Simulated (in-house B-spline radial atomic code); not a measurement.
Successive ionisation energies of nobelium; each step leads to the configuration of the next row (after the last: [Kr] 4d10 4f5). Dirac energy differences include first-order Breit, QED and recoil terms. NIST's values go from ground level to ground level; the uncertainty of those that are theory runs from under 0.1 % in few-electron ions to several per cent in heavy many-electron ones. Computed with an all-electron radial atomic-structure program (B-spline basis): Dirac-Hartree-Fock, average of the configuration, finite nuclei.

| ion | configuration | ionisation energy (eV) | tabulated value (eV) | tabulated kind | computed minus tabulated (eV) | highest orbital | largest mean radius (bohr) |
| --- | --- | --- | --- | --- | --- | --- | --- |
| No33+ | [Xe] 4f14 5d1 | 1031.7 | 1045 | tabulated theory | -13.3 | 5d5/2 | 0.61874 |
| No34+ | [Xe] 4f14 | 1263.8 | 1220 | tabulated theory | 43.8 | 5p3/2 | 0.58102 |
| No35+ | [Kr] 4d10 4f14 5s2 5p5 | 1304.2 | 1260 | tabulated theory | 44.2 | 5p3/2 | 0.57729 |
| No36+ | [Kr] 4d10 4f14 5s2 5p4 | 1344.9 | 1300 | tabulated theory | 44.9 | 5p3/2 | 0.57403 |
| No37+ | [Kr] 4d10 4f14 5s2 5p3 | 1385.9 | 1350 | tabulated theory | 35.9 | 5p3/2 | 0.57082 |
| No38+ | [Kr] 4d10 4f14 5s2 5p2 | 1427.2 | 1500 | tabulated theory | -72.8 | 5p3/2 | 0.56767 |
| No39+ | [Kr] 4d10 4f14 5s2 5p1 | 1468.9 | 1550 | tabulated theory | -81.1 | 5p3/2 | 0.56457 |
| No40+ | [Kr] 4d10 4f14 5s2 | 1691.4 | 1680 | tabulated theory | 11.4 | 5s1/2 | 0.5033 |
| No41+ | [Kr] 4d10 4f14 5s1 | 1738.9 | 1730 | tabulated theory | 8.9 | 5s1/2 | 0.50068 |
| No42+ | [Kr] 4d10 4f14 | 2089.7 | 1920 | tabulated theory | 169.7 | 4f7/2 | 0.30046 |
| No43+ | [Kr] 4d10 4f13 | 2167.6 | 2010 | tabulated theory | 157.6 | 4f7/2 | 0.29875 |
| No44+ | [Kr] 4d10 4f12 | 2246.6 | 2110 | tabulated theory | 136.6 | 4f7/2 | 0.29706 |
| No45+ | [Kr] 4d10 4f11 | 2326.6 | 2200 | tabulated theory | 126.6 | 4f7/2 | 0.29538 |
| No46+ | [Kr] 4d10 4f10 | 2407.7 | 2290 | tabulated theory | 117.7 | 4f7/2 | 0.29376 |
| No47+ | [Kr] 4d10 4f9 | 2489.8 | 2380 | tabulated theory | 109.8 | 4f7/2 | 0.29248 |
| No48+ | [Kr] 4d10 4f8 | 2572.9 | 2470 | tabulated theory | 102.9 | 4f7/2 | 0.2912 |
| No49+ | [Kr] 4d10 4f7 | 2657.0 | 2570 | tabulated theory | 87.0 | 4f7/2 | 0.28993 |
| No50+ | [Kr] 4d10 4f6 | 2742.2 | 2680 | tabulated theory | 62.2 | 4f7/2 | 0.28865 |

Where a p, d or f electron is removed, the computed value is a mean over both j, so it misses the tabulated one by a part of the spin-orbit splitting; averaging over terms and missing correlation add to the gap, relatively most at low charge.

Run times: 19 timed runs behind this needed 0.56 to 1.5 s of wall time each (median 0.92 s), on one thread (processor not recorded).
